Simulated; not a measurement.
The structure below was handed to an optimiser as a first guess. [InHF]+, start shape: linear.

```xyz
3

In     0.0000     0.0000     0.0896
H      0.0000     0.0000     1.8784
F      0.0000     0.0000    -1.9681
```
Charge +1, spin multiplicity 1.

Method: frozen-core CCSD(T)/def2-TZVP with def2 ECPs, restricted as run.

After 6 energy evaluations the energy has fallen by 12.6 kcal/mol and the intended bonds are there, in a shape that is linear. The end point (C∞v): minimum.

Final geometry:
Bond lengths (Å): In1–H2 1.647, In1–F3 1.856; angles (°): H2–In1–F3 180.0.

Frozen orbitals beyond the core potentials: 5. Bonds are judged by distance (1.2 times the sum of covalent radii, 1.32 for bridging hydrogen, 1.5 where pieces are held stiffly; atoms across a flat four-ring of two O, N, S or halogen bridges, and doubly bridged s-block atoms, are not joined).
